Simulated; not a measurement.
Program: an electronic-structure code.

The input (input.yaml):

```yaml
crystal:
  periodic: [false, false, false]
  atoms:
    - { symbol: B, position_ang: [0.020057, -0.015116, 0.09209] }
    - { symbol: C, position_ang: [0.046741, 0.292925, 1.646763] }
    - { symbol: H, position_ang: [-0.954757, 0.623418, 1.969058] }
    - { symbol: H, position_ang: [0.297643, -0.667035, 2.203963] }
    - { symbol: H, position_ang: [0.792193, 1.081998, 1.92389] }
    - { symbol: O, position_ang: [1.195845, -0.092827, -0.619439] }
    - { symbol: H, position_ang: [1.063433, -0.165896, -1.568802] }
    - { symbol: "N", position_ang: [-1.238614, -0.160517, -0.540277] }
    - { symbol: H, position_ang: [-2.054596, -0.167844, 0.002718] }
    - { symbol: H, position_ang: [0.170057, 0.084884, 0.09209] }
basis:
  gaussian: { orbitals: def2-SVP }
hamiltonian:
  xc: pbe0
  dispersion: d4
md:
  timestep: 0.5
  n_steps: 25
  ensemble: nvt_nose_hoover
  temperature: 400.0
  initial_velocities: maxwell_boltzmann
  seed: 435196
  nose_hoover: { tau: 300.0, chain_length: 1 }
```

Run as:

```bash
$ dft run input.yaml --threads 1 --pin off --max-ram 2048MiB --backend cpu --events-out ev --progress --plain --runs-dir out
```

**Question.** What happens when this is run, and what is wrong with the input?

**Answer.** The last atom was typed 0.18 Å from the first. The program accepted the input, but its numbers aren't properties of this system. The run was cut off at its time limit.

```
md step     0: t =     0.00 fs  T =   400.0 K  F+E_penalty+E_count = -5138.59702642 eV  E_kin = 0.413632 eV  conserved = -5138.18339443 eV  (26 SCF iters)
[... lines left out ...]
Error: SIGTERM received: run cancelled behind 242 evaluations of the mean field
```

The PBE0-D4/def2-SVP dynamics run behind this (10 atoms in its input) was stopped at its time limit after 90 s of wall time on one thread of Intel Xeon Platinum 8259CL (Skylake/Cascade Lake), with a peak memory of 0.17 GiB. The host was shared with other jobs. The program was a development build.
